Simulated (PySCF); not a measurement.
# Static response to an electric field

Compound: C4H9FGe.
Numbering: `[F:1][C@@H:2]1[CH2:3][CH2:4][CH2:5][GeH2:6]1` (hydrogens: H7 on C2; H8, H9 on C3; H10, H11 on C4; H12, H13 on C5; H14, H15 on Ge6)

Geometry (PBE0-D3(BJ)/def2-SVP, Å), atoms numbered from 1 in this order:
```
atom  x, y, z in Å
F1    -1.1630    1.4153    1.2551
C2    -0.5255    1.2229    0.0353
C3    -0.9374   -0.1235   -0.5358
C4    -0.2309   -1.2418    0.2368
C5     1.2824   -0.9880    0.2394
Ge6    1.4231    0.9762    0.3725
H7    -0.7977    2.0603   -0.6264
H8    -0.6379   -0.1542   -1.5991
H9    -2.0348   -0.2282   -0.5046
H10   -0.6100   -1.2334    1.2724
H11   -0.4807   -2.2307   -0.1805
H12    1.8012   -1.5152    1.0524
H13    1.7405   -1.3114   -0.7092
H14    2.3144    1.5982   -0.7212
H15    1.8335    1.5028    1.7567
```

Level: B3LYP/def2-SVPD (PySCF), static field, nuclei fixed, core orbitals frozen in the response. The polarisability tensor in these axes (au):

```
x   83.08  4.87  2.52
y    4.87 80.96  1.35
z    2.52  1.35 70.35
```

Q: Give the principal values, the mean and the anisotropy Δα = √{½[(α1 − α2)² + (α2 − α3)² + (α1 − α3)²]}.

A: Principal values 69.85, 77.07 and 87.46 au; mean 78.13 au = 11.58 Å³ = 12.88 × 10⁻⁴⁰ C²·m²/J; Δα = 15.33 au (20 % of the mean).

Q: What is the dipole moment, and where does it point?

A: (0.59, -0.96, -1.50) D, 1.88 D in size, pointing from the negative to the positive side. Measured along this direction, the outermost atoms are F1 at the negative end and H13 at the positive end.

Q: Sum over states: ᾱ = Σ f/ω², ω in Eh. What share falls to these 10 lowest TDDFT singlets (eV, f)? 6.82, 0.0036; 7.10, 0.0647; 7.31, 0.0041; 7.59, 0.0024; 7.62, 0.0925; 7.79, 0.1366; 7.95, 0.0155; 8.03, 0.0213; 8.15, 0.0095; 8.25, 0.0086.

A: They add up to 4.57 au, 5.8 % of the 78.13 au; the largest single term is 1.67 au, from the state at 7.79 eV. Terms in order: 0.06, 0.95, 0.06, 0.03, 1.18, 1.67, 0.18, 0.24, 0.11, 0.09 au. Higher excitations give the rest. The strengths listed sum to 0.359.

Q: What would n − 1 = 2πNα be for an ideal gas of these molecules at 298.15 K and 1 atm, electronic part alone?

A: N = p/kT = 2.4615 × 10¹⁹ cm⁻³, so n − 1 = 2π × N × 11.58 × 10⁻²⁴ cm³ = 1791 × 10⁻⁶ at long wavelengths.

Q: What are the principal values of the traceless quadrupole moment, Θ = ½Σq(3rr − r²1), about the centre of nuclear charge?

A: -5.79, 1.64, 4.16 D·Å. The values depend on the origin, since the dipole doesn't vanish. The electronic extent ⟨r²⟩ about the same centre is 815 bohr², a root-mean-square distance of 1.76 Å for the 74 electrons.

Q: In a dilute gas of rigid molecules at 298 K, how does the orientational term μ²/3kT compare with the electronic polarisability?

A: In Gaussian units μ²/3kT = 28.55 Å³ against 11.58 Å³, a ratio of 2.47; the Debye molar polarisation (4π/3)N_A(α + μ²/3kT) is 101.2 cm³/mol, leaving out the vibrational part.

Isolated species at its PBE0-D3(BJ)/def2-SVP geometry (one conformer only). The calculation is non-relativistic, for germanium too.

Run time: the TDDFT B3LYP/def2-SVPD run behind this (15 atoms in its input) took 2.6 min of wall time on one thread of Arm Neoverse V1, with a peak memory of 1 GiB. The host was shared, so the time is rough.
